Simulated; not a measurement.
```yaml
crystal:
  periodic: [false, false, false]
  atoms:
    - {symbol: Be, position_ang: [0.548332, 0.003074, 0.383102]}
    - {symbol: Cl, position_ang: [0.292952, 0.015051, 2.335600]}
    - {symbol: Cl, position_ang: [2.292803, -0.000452, -0.530424]}
    - {symbol: N, position_ang: [-0.298109, 1.467316, -0.215540]}
    - {symbol: H, position_ang: [-1.271967, 1.560979, 0.073163]}
    - {symbol: H, position_ang: [-0.226675, 1.616382, -1.222282]}
    - {symbol: H, position_ang: [0.216192, 2.227213, 0.234409]}
    - {symbol: N, position_ang: [-0.294123, -1.470700, -0.197574]}
    - {symbol: H, position_ang: [-0.371015, -1.564728, -1.210381]}
    - {symbol: H, position_ang: [-1.207249, -1.630533, 0.228474]}
    - {symbol: H, position_ang: [0.318860, -2.223612, 0.121453]}
basis:
  gaussian: {orbitals: 6-31G}
hamiltonian: {xc: {name: CCSD(T)}}
scf: {omitted_lower_state_checks: [starts]}
```

```sh
$ dft run in.yaml --threads 4 --pin off --events-out ev --progress --plain --max-ram 3916MiB
```

Output, abridged:

```
Error: YAML parse error: error: line 17 column 19: hamiltonian.xc: no functional is named "CCSD(T)"; the names, which are not case-sensitive, are SVWN5, SPW92, PBE, PBE0, PBEsol, revPBE, revPBE0, RPBE, rPW86-PBE, HSE06, wPBEh, LC-wPBE, HISS, HF, BLYP, B3LYP, B3LYP5, BHLYP, CAM-B3LYP, r2SCAN, r2SCANh, r2SCAN0, r2SCAN50, B97, wB97, wB97X, wB97X-V, B97M-V, wB97M-V, B2PLYP, B2GP-PLYP, PBE0-DH, PBE-QIDH
15 | basis:
16 |   gaussian: {orbitals: 6-31G}
17 | hamiltonian: {xc: {name: CCSD(T)}}
18 | scf: {omitted_lower_state_checks: [starts]}
```

In this input the method's name isn't one that the program takes here. The input was rejected before any iteration.

Run time: the run behind this (11 atoms in its input) lasted 0.05 s of wall time on 4 threads of Arm Neoverse V2. The host was shared, so the time is rough. The program was a development build.
